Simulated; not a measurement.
Values are calculated unless marked as measured or tabulated.
Species: the cobalt ion Co+. Configuration: [Ar] 3d8. Level of theory: Dirac Kohn-Sham, BLYP, spin-unpolarised, spherical densities, finite nucleus; open shells fill j = l - 1/2 first; Fermi nuclear charge, rms radius 3.7875 fm (a radial shooting solver on a logarithmic mesh with Libxc functionals).

Normalised radial functions P(r) = r R(r) (large component), r in bohr:

r          2p3/2   3d5/2
0.00186   0.0020  0.0000
0.002097  0.0026  0.0000
0.002384  0.0033  0.0000
0.002688  0.0042  0.0000
0.003055  0.0054  0.0000
0.003444  0.0068  0.0000
0.003914  0.0087  0.0000
0.004413  0.0110  0.0000
0.005016  0.0141  0.0000
0.005656  0.0178  0.0000
0.006428  0.0227  0.0000
0.007247  0.0285  0.0001
0.008237  0.0363  0.0001
0.009287  0.0454  0.0001
0.01056   0.0576  0.0002
0.0119    0.0719  0.0003
0.01353   0.0907  0.0004
0.01525   0.1126  0.0005
0.01733   0.1413  0.0008
0.01954   0.1743  0.0011
0.02221   0.2171  0.0016
0.02504   0.2656  0.0022
0.02846   0.3277  0.0032
0.03209   0.3969  0.0044
0.03648   0.4838  0.0062
0.04113   0.5786  0.0086
0.04674   0.6947  0.0120
0.0527    0.8177  0.0164
0.0599    0.9633  0.0227
0.06753   1.1114  0.0306
0.07676   1.2785  0.0418
0.08654   1.4388  0.0554
0.09836   1.6069  0.0744
0.1109    1.7535  0.0970
0.126     1.8878  0.1274
0.1421    1.9825  0.1627
0.1615    2.0392  0.2083
0.1821    2.0420  0.2593
0.207     1.9853  0.3225
0.2334    1.8748  0.3895
0.2652    1.7003  0.4681
0.2991    1.4935  0.5463
0.3399    1.2432  0.6312
0.3832    0.9987  0.7085
0.4356    0.7481  0.7836
0.4911    0.5387  0.8427
0.5582    0.3544  0.8887
0.6293    0.2229  0.9120
0.7153    0.1248  0.9141
0.8064    0.0664  0.8949
0.9166    0.0305  0.8546
1.033     0.0132  0.8017
1.175     0.0047  0.7334
1.324     0.0016  0.6623
1.505     0.0004  0.5826
1.697     0.0001  0.5071
1.929     0.0000  0.4282
2.175     0.0000  0.3576
2.472     0.0000  0.2874
2.787     0.0000  0.2277
3.167     0.0000  0.1714
3.571     0.0000  0.1264
4.059     0.0000  0.0869
4.576     0.0000  0.0579

2p3/2: eigenvalue -767.78 eV, 0 radial nodes, <r> = 0.226 bohr, 90 % of the charge inside 0.370 bohr. 3d5/2: eigenvalue -12.211 eV, 0 radial nodes, <r> = 1.15 bohr, 90 % of the charge inside 2.07 bohr.

The calculation behind this took 0.13 s of wall time on one thread (processor not recorded).
